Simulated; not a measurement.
Te II, 51 electrons, occupied as [Kr] 4d10 5s2 5p3. All-electron calculation, Dirac Kohn-Sham, LDA (Slater exchange, Perdew-Wang correlation), spin-unpolarised, spherical densities, point nucleus; open shells fill j = l - 1/2 first. Program: a radial shooting solver on a logarithmic mesh with Libxc functionals.

Normalised radial functions P(r) = r R(r) (large component), r in bohr:

r           4d3/2    4d5/2    5d3/2
0.005318   0.0004   0.0003   0.0001
0.006192   0.0005   0.0004   0.0001
0.007266   0.0008   0.0006   0.0002
0.008459   0.0012   0.0010   0.0002
0.009847   0.0018   0.0015   0.0003
0.01156    0.0028   0.0023   0.0005
0.01345    0.0042   0.0035   0.0008
0.01579    0.0063   0.0055   0.0012
0.01838    0.0094   0.0082   0.0017
0.0214     0.0138   0.0123   0.0026
0.02511    0.0207   0.0187   0.0038
0.02923    0.0300   0.0274   0.0056
0.03403    0.0432   0.0399   0.0080
0.03993    0.0627   0.0584   0.0116
0.04649    0.0880   0.0827   0.0163
0.05412    0.1217   0.1151   0.0225
0.06351    0.1678   0.1598   0.0311
0.07393    0.2228   0.2136   0.0413
0.08676    0.2924   0.2819   0.0541
0.101      0.3675   0.3562   0.0679
0.1176     0.4463   0.4349   0.0824
0.138      0.5239   0.5135   0.0965
0.1606     0.5797   0.5714   0.1063
0.187      0.6023   0.5975   0.1098
0.2195     0.5720   0.5723   0.1032
0.2555     0.4774   0.4836   0.0844
0.2998     0.3007   0.3135   0.0501
0.349      0.0646   0.0831   0.0049
0.4063    -0.2188  -0.1963  -0.0482
0.4768    -0.5321  -0.5081  -0.1050
0.5551    -0.8008  -0.7785  -0.1504
0.6462    -1.0001  -0.9824  -0.1778
0.7584    -1.1038  -1.0932  -0.1795
0.8829    -1.0940  -1.0910  -0.1518
1.028     -0.9932  -0.9970  -0.0971
1.206     -0.8212  -0.8302  -0.0154
1.404     -0.6312  -0.6427   0.0775
1.648     -0.4379  -0.4496   0.1827
1.918     -0.2829  -0.2931   0.2810
2.233     -0.1662  -0.1739   0.3698
2.621     -0.0847  -0.0896   0.4444
3.051     -0.0394  -0.0422   0.4900
3.552     -0.0159  -0.0173   0.5056
4.168     -0.0051  -0.0057   0.4866
4.852     -0.0015  -0.0016   0.4373
5.649     -0.0003  -0.0004   0.3651
6.629     -0.0001  -0.0001   0.2771
7.717     0.0000  0.0000   0.1951
9.056     0.0000  0.0000   0.1217
10.54     0.0000  0.0000   0.0697
12.27     0.0000  0.0000   0.0353
14.4      0.0000  0.0000   0.0148
16.77     0.0000  0.0000   0.0054

4d3/2: eigenvalue -51.309 eV, 1 radial node at r = 0.362 bohr, <r> = 0.965 bohr, 90 % of the charge inside 1.48 bohr. 4d5/2: eigenvalue -49.830 eV, 1 radial node at r = 0.366 bohr, <r> = 0.977 bohr, 90 % of the charge inside 1.50 bohr. 5d3/2 (empty): eigenvalue -3.774 eV, 2 radial nodes at r = 0.354, 1.24 bohr, <r> = 4.41 bohr, 90 % of the charge inside 6.81 bohr.

The calculation behind this needed 0.22 s on one thread of Arm Neoverse N1. The host was shared, so the time is rough.
